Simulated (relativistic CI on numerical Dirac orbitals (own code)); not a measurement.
Og LXXII: q coefficients and field-shift factors

Calculated at this level of theory: Dirac-Coulomb-Breit CI, KLI orbitals optimised for each configuration, derivatives by finite differences, unscaled Slater integrals, QED left out (own radial code, finite nucleus).

Configurations in the expansion (outside the closed core [Ar] 3d10): 4s²4p⁶4d¹⁰4f, 4s²4p⁶4d⁹4f², 4s²4p⁶4d¹⁰5s, 4s²4p⁵4d¹⁰4f², 4s²4p⁶4d¹⁰5p, 4s²4p⁶4d⁹4f5s, 4s4p⁶4d¹⁰4f², 4s²4p⁶4d⁹5s². Levels of other configurations are missing.

With x = (α/α₀)² − 1 an excitation energy changes as ω = ω₀ + qx; K = 2q/ω₀ is the relative enhancement. Terms are leading LS components, so labels can repeat. The field-shift factor is F = δν/δ⟨r²⟩ for the transition from the lowest level.

Lowest level 4s²4p⁶4d¹⁰4f ²F°5/2.

```tsv
Level	ω₀ (cm⁻¹)	q (cm⁻¹)	K	F (GHz/fm²)
4s²4p⁶4d¹⁰4f ²F°7/2	496362	456100	1.84	269
4s²4p⁶4d⁹4f² ⁴G5/2	3348760	24270	0.0145	1000
4s²4p⁶4d⁹4f² ⁴F3/2	3357655	35290	0.021	1000
4s²4p⁶4d⁹4f² ⁴G7/2	3391014	26290	0.0155	1010
4s²4p⁶4d⁹4f² ²K13/2	3402710	8804	0.00517	1000
4s²4p⁶4d⁹4f² ⁴H9/2	3429508	16880	0.00984	1010
4s²4p⁶4d⁹4f² ²I11/2	3448019	12890	0.00748	1010
4s²4p⁶4d⁹4f² ²D5/2	3451762	28360	0.0164	1020
4s²4p⁶4d⁹4f² ⁴G7/2	3493011	20920	0.012	1020
4s²4p⁶4d⁹4f² ⁴D3/2	3496635	33150	0.019	1020
4s²4p⁶4d⁹4f² ⁴P1/2	3526582	34050	0.0193	1010
4s²4p⁶4d⁹4f² ²H9/2	3529133	19250	0.0109	1020
4s²4p⁶4d⁹4f² ²D5/2	3668837	38240	0.0208	1040
4s²4p⁶4d⁹4f² ⁴F7/2	3828156	477000	0.249	1270
4s²4p⁶4d⁹4f² ⁴K15/2	3860186	461900	0.239	1270
4s²4p⁶4d⁹4f² ⁴G9/2	3869124	479700	0.248	1270
4s²4p⁶4d⁹4f² ⁴F5/2	3874977	480600	0.248	1270
4s²4p⁶4d⁹4f² ⁴H11/2	3890391	470200	0.242	1270
4s²4p⁶4d⁹4f² ²G7/2	3900656	477200	0.245	1280
4s²4p⁶4d⁹4f² ⁴H13/2	3903812	465600	0.239	1270
4s²4p⁶4d⁹4f² ²H9/2	3926189	470600	0.24	1280
4s²4p⁶4d⁹4f² ²L17/2	3929271	458300	0.233	1280
4s²4p⁶4d⁹4f² ⁴I13/2	3934507	464700	0.236	1280
```

At this charge energies of transitions that change n are usually good to better than 1 %, and those within a shell (Δn = 0) to a few per cent.
